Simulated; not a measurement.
Q: Predict a relaxed structure of ZrCp2(ox) (C₁₂H₁₀O₄Zr), charge 0, singlet, at PBE-D4/def2-SVP.

A: 
Cartesian coordinates in Å:
```
Zr -0.0420 -0.0141 0.0238
C 0.8988 0.8207 -2.1822
C -0.3491 1.4826 -1.9932
C -1.3857 0.5000 -2.0713
C -0.7786 -0.7643 -2.2913
C 0.6376 -0.5738 -2.3445
H 1.8865 1.2975 -2.1963
H -0.4948 2.5586 -1.8284
H -2.4588 0.6888 -1.9451
H -1.3008 -1.7264 -2.3624
H 1.3878 -1.3585 -2.5106
C 2.4302 -0.0447 0.5729
C 1.8108 -0.9547 1.4776
C 0.9611 -0.2063 2.3455
C 1.0587 1.1669 1.9826
C 1.9599 1.2712 0.8818
H 3.1482 -0.3060 -0.2148
H 1.9405 -2.0447 1.4918
H 0.3197 -0.6214 3.1331
H 0.5051 1.9935 2.4463
H 2.2561 2.1997 0.3770
O -1.7550 0.6846 0.8970
C -2.6847 -0.1688 1.3611
O -3.7208 0.1299 1.9027
C -2.2497 -1.6705 1.1089
O -2.9388 -2.6116 1.4179
O -1.0424 -1.7282 0.5201
```
The metal has 12 neighbours: C 2.54 Å, C 2.53 Å, C 2.54 Å, C 2.54 Å, C 2.53 Å, C 2.53 Å, C 2.54 Å, C 2.54 Å, C 2.54 Å, C 2.53 Å, O 2.05 Å, O 2.05 Å. This is one stationary point.

In the def2 sets Zr takes a core potential; there is no spin–orbit coupling.

The PBE-D4/def2-SVP relaxation behind this (27 atoms in its input) took 12 s (wall time) on one NVIDIA H100 GPU, with 2 threads of AMD EPYC 7R13. The host and GPU were shared with other jobs. The program was a development build.
